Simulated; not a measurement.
Species: ScO, charge 0, multiplicity 2. SMILES: [O]=[Sc]
Geometry: optimised at B3LYP-D3(BJ)/def2-TZVP.

Wanted: vertical electron affinity (to the singlet state of charge -1; a negative value means that the extra electron is unbound and the number depends on the basis; each state is the SCF solution reached for its spin; for the singlet the Hartree-Fock reference is unstable and T1 is 0.033), in eV. Conventions: valence correlation only, UHF/UKS for unpaired electrons, spin-orbit terms neglected. Frozen are the shells of the preceding noble gas and the d and f shells that filled before the atom's block. Non-relativistic. Anions need diffuse functions: plain sets have none, and the def2-D sets add few, on some elements no p functions. CBS marks a two-point X^-3 extrapolation of the correlation energy; Hartree-Fock from the larger set. [CCSD(T)-MP2]/basis is that difference in the basis named.

```csv
level,program,vertical electron affinity (eV)
HF/def2-TZVPPD,unnamed code,0.48
HF/def2-QZVPPD,unnamed code,0.50
PBE/def2-TZVPD,unnamed code,1.09
r2SCAN/def2-TZVPD,unnamed code,0.97
wB97M-V/def2-TZVPD,unnamed code,1.20
"MP2/CBS(def2-TZVPPD,def2-QZVPPD)",unnamed code,1.01
SCS-MP2/def2-QZVPPD,unnamed code,1.11
CCSD/def2-SVPD,unnamed code,1.17
CCSD/def2-QZVPPD,unnamed code,1.25
CCSD(T)/def2-SVPD,unnamed code,1.17
CCSD(T)/def2-TZVPPD,unnamed code,1.24
"RI-MP2/CBS(def2-TZVPPD,def2-QZVPPD)+[CCSD(T)-MP2]/def2-SVPD",unnamed code,1.32
"RI-MP2/CBS(def2-TZVPPD,def2-QZVPPD)+[CCSD(T)-MP2]/def2-TZVPPD",unnamed code,1.28
"RI-MP2/CBS(def2-TZVPPD,def2-QZVPPD)+[CCSD(T)-MP2]/def2-QZVPPD",unnamed code,1.27
```
